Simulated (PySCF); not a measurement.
Input for PySCF:
```python
from pyscf import gto, scf, cc

mol = gto.M(
    atom='''
S     0.00000000    0.00000000    0.00000000
''',
    basis='6-31g**',
    charge=-1,
    spin=1,
    verbose=4,
)

mf = scf.UHF(mol)
mf.kernel()

mycc = cc.CCSD(mf)
mycc.kernel()
et = mycc.ccsd_t()
print('E(CCSD(T)) = %.10f' % (mycc.e_tot + et))
```

Problem. What is the computed coupled-cluster correlation energy (without the perturbative part) (CCSD(T)/6-31G** in PySCF)?

Solution. -0.1134 Eh

Problem. What is the computed SCF-reference HOMO energy (CCSD(T)/6-31G**)?

Solution. -1.58 eV

Problem. Estimate the number of basis functions that CCSD(T)/6-31G** returns for this input.

Solution. 18

Problem. What MP2 correlation energy does CCSD(T)/6-31G** give?

Solution. -0.0980 Eh

Problem. Estimate the total energy that CCSD(T)/6-31G** returns for this input.

Solution. -397.6095 Eh

These values belong to the state on which the SCF converged, which isn't shown to be the lowest.
